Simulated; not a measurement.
`C#CB(O)F` + `F[Si]([SiH3])([SiH3])Cl` → `C#CB(F)F` + `O[Si]([SiH3])([SiH3])Cl` at 600 K and 1 bar (redistribution).

Program: an electronic-structure code. Geometries: PBE0-D4/def2-TZVP. ΔE: electronic, gas phase. CBS: MP2 limit from def2 TZ/QZ plus the TZ coupled-cluster correction, frozen cores. Each species was taken in one conformer, which may not be the lowest.

```
                  species  CCSD(T)/CBS energy (Eh)  H − E (kJ/mol)  S (J/(mol·K))
               `C#CB(O)F`               -277.13346           154.0          368.8
`F[Si]([SiH3])([SiH3])Cl`              -1430.51902           222.6          524.2
               `C#CB(F)F`               -301.15247           117.8          353.9
`O[Si]([SiH3])([SiH3])Cl`              -1406.48895           257.5          539.9
```

H − E and S are ideal-gas, rigid-rotor, harmonic terms from PBE0-D4/def2-TZVP, for one conformer and one mirror image of each species. 1 Eh = 2625.50 kJ/mol, R = 8.31446 J/(mol·K).

**Question.** By hand: ΔE, ΔH, ΔS and ΔG.

**Answer.** ΔE = (-301.15247) + (-1406.48895) − (-277.13346) − (-1430.51902) = 0.01106 Eh = 29.0 kJ/mol. Δ(H − E) = 117.8 + 257.5 − 154.0 − 222.6 = -1.3, so ΔH = 27.7 kJ/mol. ΔS = 353.9 + 539.9 − 368.8 − 524.2 = 0.8 J/(mol·K). ΔG = 27.7 − 600 × (0.8)/1000 = 27.2 kJ/mol.

**Question.** By hand: the equilibrium constant, and the temperature at which ΔG would vanish if ΔH and ΔS stayed fixed.

**Answer.** log₁₀ K = −ΔG/(RT ln 10) = -2.4. ΔG = 0 at ΔH/ΔS = 34625 K, far beyond where these terms or the molecules hold.

The number of gas molecules stays the same, so ΔS is small and ΔH decides. A doubt of 5 kJ/mol in ΔE shifts log₁₀ K by 0.4 here. Other conformers and mirror images would add mixing entropy, several J/(mol·K) or more a flexible species. These are equilibria of isolated gas molecules and say nothing of rates. Largest T1 diagnostic: 0.014 (customary marks: 0.02 for closed shells, 0.045 for open ones).

Wall times of runs on species here (6 to 12 atoms): PBE0-D4/def2-TZVP relaxation (4 runs), 9 to 33 s each on 2 to 4 threads, plus one NVIDIA H100 GPU for one of the runs; PBE0-D4/def2-TZVP vibrational analysis (4 runs), 31 s to 3.5 min each on 2 to 4 threads, plus one NVIDIA H100 GPU for one of the runs. They ran on AMD EPYC 9R45 or Arm Neoverse V2 (where recorded). Some hosts and some GPUs were shared, so the times are rough. The program was a development build.
